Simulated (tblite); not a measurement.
Compound: C6H13P.
InChI=1S/C6H13P/c1-6(2,3)5-4-7-5/h5,7H,4H2,1-3H3/t5-/m0/s1

Calculated harmonic vibrations of the isolated species, GFN2-xTB (tblite), most abundant isotopes, no scaling. Errors from tens to a few hundred cm⁻¹ against measured bands are possible. Modes of hydrogen on phosphorus can be 10 to 20 % off.

Harmonic wavenumbers (cm⁻¹): 53.2, 165.8, 186.9, 231.0, 238.6, 261.9, 294.2, 353.9, 391.3, 444.1, 477.6, 642.3, 690.3, 718.1, 792.1, 828.2, 890.2, 931.1, 960.5, 964.4, 966.0, 986.4, 1007.4, 1021.9, 1038.5, 1069.5, 1159.3, 1207.8, 1238.0, 1283.9, 1327.1, 1402.2, 1404.7, 1418.4, 1426.3, 1482.1, 1490.4, 1495.0, 1504.1, 1507.2, 1511.8, 2232.8, 2986.5, 3002.7, 3022.4, 3026.5, 3027.9, 3029.7, 3031.2, 3036.0, 3037.6, 3041.0, 3049.8, 3069.7.

A = 3410, B = 1532, C = 1410 MHz; mass 116.075 u (most abundant isotopes); point group C1, symmetry number 1.

Zero-point energy?

½Σν̃ = 38029 cm⁻¹ = 108.73 kcal/mol.

Give the ideal-gas entropy at 400 K and 1 bar in the rigid-rotor, harmonic-oscillator model (classical rotation).

Translation 41.65, rotation 29.05, vibration 32.35: S = 103.0 cal/(mol K).

And Cp and H(400 K) − H(0)?

Cp = 46.52 cal/(mol K), of which vibrations give 38.57 (their classical limit is 54 R = 107.3); H(400 K) − H(0) = 10.45 kcal/mol without the zero-point energy, 7.27 from vibrations.

What must be added to the electronic energy to get the Gibbs energy at 400 K and 1 bar?

ZPE + [H(400 K) − H(0)] − T·S = 108.73 + 10.45 − 41.22 = 77.96 kcal/mol.

How do the functions run with temperature in this model?

```csv
T (K),S (cal/(mol K)),Cp (cal/(mol K)),H − H(0) (kcal/mol),G − H(0) (kcal/mol),ln q(vib)
100,64.6,15.9,1.11,-5.35,0.91
200,78.8,25.9,3.21,-12.55,2.77
300,91.2,36.2,6.31,-21.05,4.89
500,114.4,55.6,15.57,-41.65,9.45
800,145.2,75.1,35.42,-80.72,16.43
1000,162.9,83.8,51.35,-111.56,20.90
```

q(vib) and H(0) count from the zero-point level.

Which modes carry the vibrational entropy at 400 K?

53.2 cm⁻¹: 5.28; 165.8 cm⁻¹: 3.04; 186.9 cm⁻¹: 2.81; 231.0 cm⁻¹: 2.41; 238.6 cm⁻¹: 2.35; 261.9 cm⁻¹: 2.18 cal/(mol K); the other 48 give 14.28 together.

Hindered rotation and anharmonicity are outside this model. The structure is chiral; the term R ln 2 for an equal mix with its mirror image is left out.

Time and hardware: the GFN2-xTB harmonic vibrations run behind this (20 atoms in its input) needed 0.71 s of wall time on one thread of Arm Neoverse V1. The host was shared with other jobs, which can slow a run.
